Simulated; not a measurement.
Saddle point of CH₄BF₂N, singlet (BHF₂ ([F][BH][F]) + CH₃N ([CH2][NH]) → CH₄BF₂N ([CH3][NH][B]([F])[F]); bonds formed: H2–C6; dative contacts that become bonds: B1–N5; bonds broken: B1–H2), PBE0-D4/def2-TZVP structure:

B1  (-0.493, -0.811, 0.157)
H2  (0.724, -0.941, 0.546)
F3  (-0.756, -1.665, -0.858)
F4  (-1.310, -0.820, 1.249)
N5  (-0.565, 0.786, -0.401)
C6  (0.736, 0.682, -0.314)
H7  (-0.953, 1.360, 0.341)
H8  (1.353, 1.251, 0.385)
H9  (1.264, 0.157, -1.106)
(Å)

Energies are electronic, without zero-point energy. Barriers and step energies count from the start structure reached by relaxing down the imaginary mode; all methods use the PBE0-D4 structures, on which another method's saddle can fall below an end. Computed with an electronic-structure code (basis: def2-TZVPP, with def2-QZVPP for the basis limit); correlated methods freeze the cores. B3LYP uses VWN-RPA correlation. Extrapolation: Hartree–Fock as exp(−7.88 √X), correlation as X^−2.97.

```csv
method,barrier (kJ/mol),step energy (kJ/mol)
SPW92,119.6,-178.8
PBE-D4,127.4,-165.5
BLYP-D4,142.6,-156.9
r2SCAN-D4,131.9,-172.4
B97M-V,135.8,-175.0
PBE0-D4,?,-177.4
B3LYP-D4,148.0,-167.8
r2SCAN0-D4,137.8,-181.0
BHLYP-D4,?,-177.6
CAM-B3LYP-D4,152.8,-172.8
wB97X-V,145.6,-171.7
wB97M-V,143.5,-170.6
B2PLYP,152.4,-167.3
PBE-QIDH,144.8,-179.8
RPA on PBE,149.3,-156.0
HF,?,-178.7
MP2,154.8,-169.7
CCSD,160.0,-166.5
CCSD(T),155.5,-161.5
```

Task: Fill in the withheld barriers. (To be estimated.)

Result: Computed: PBE0-D4 135.2; HF 172.7; BHLYP-D4 157.4 kJ/mol. Each is the energy of the saddle less that of the start structure, by the same method.

For comparison, the barrier by CCSD(T) at an estimated basis limit (MP2 extrapolated from triple and quadruple zeta, plus CCSD(T) − MP2 in triple zeta) is 156.3 kJ/mol.

The T1 diagnostic stays at or below 0.016.

Labels in which every atom is bracketed show which atoms are joined, not bond orders.

For scale, one of the runs: CCSD(T)/def2-TZVPP, 211 basis functions (an equivalent command: `dft run in.yaml --threads 4`). Time: 77 s of wall clock on 4 CPU threads; the host was shared. Peak host memory: 3.3 GiB.
